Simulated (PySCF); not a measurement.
2-methylideneimidazole (C4H4N2), SMILES C=C1N=CC=N1. Heavy atoms are numbered as in [CH2:1]=[C:2]1[N:3]=[CH:4][CH:5]=[N:6]1. Hydrogens are named by the atom that carries them.

Geometry optimised at B3LYP-D3(BJ)/def2-SVP.

Method: CAM-B3LYP/def2-TZVP run with PySCF.

ESP charges are fitted to the potential on shells at 1.4 to 2.0 van der Waals radii. Atomic charges (e), one atom of each kind:

| atom | IAO | meta-Löwdin | ESP fit |
|---|---|---|---|
| C1 (CH2) | -0.23 | -0.18 | -0.62 |
| C2 | 0.20 | 0.18 | 0.90 |
| N3 | ___ | -0.27 | -0.63 |
| C4 (CH) | -0.02 | -0.01 | 0.15 |
| H on C1 | ___ | 0.15 | 0.24 |
| H on C4 | ___ | 0.13 | 0.11 |

### Question
Fill in the missing entries. (An estimate is asked for; the answer gives what the named calculation found.)

### Answer

- N3, IAO: -0.30
- H on C1, IAO: 0.18
- H on C4, IAO: 0.16

Computed Mayer and Wiberg (Löwdin basis) orders of the bonds:
```tsv
bond	Mayer	Wiberg
C1–C2	1.68	1.94
C2–N3	1.15	1.37
N3–C4	1.83	2.08
C4–C5	1.09	1.27
C2–N6	1.15	1.37
C5–N6	1.83	2.08
```
